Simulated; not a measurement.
Tm4+, configuration [Xe] 4f10.75 5f0.25 (fractional occupations, a model configuration). All-electron calculation, non-relativistic Kohn-Sham, BLYP, spin-polarised, spherical densities, point nucleus; open shells are filled with parallel spins first (spin-orbit coupling, left out, can overturn this in heavy ions); relativity is left out, which matters for an element this heavy. Program: a radial shooting solver on a logarithmic mesh with Libxc functionals.

X-ray form factor f0, the Fourier transform of the density (f0(0) = 65):

sin(theta)/lambda (1/angstrom),f0 (electrons)
0.05,64.392
0.1,62.703
0.15,60.216
0.2,57.221
0.25,53.971
0.3,50.679
0.4,44.525
0.5,39.276
0.6,34.857
0.8,27.803
1,22.644
1.25,18.442
1.5,15.872
2,12.360

Run time: the run behind this took 0.21 s (wall time) on one thread of AMD EPYC 7R43. The host was shared with other jobs.
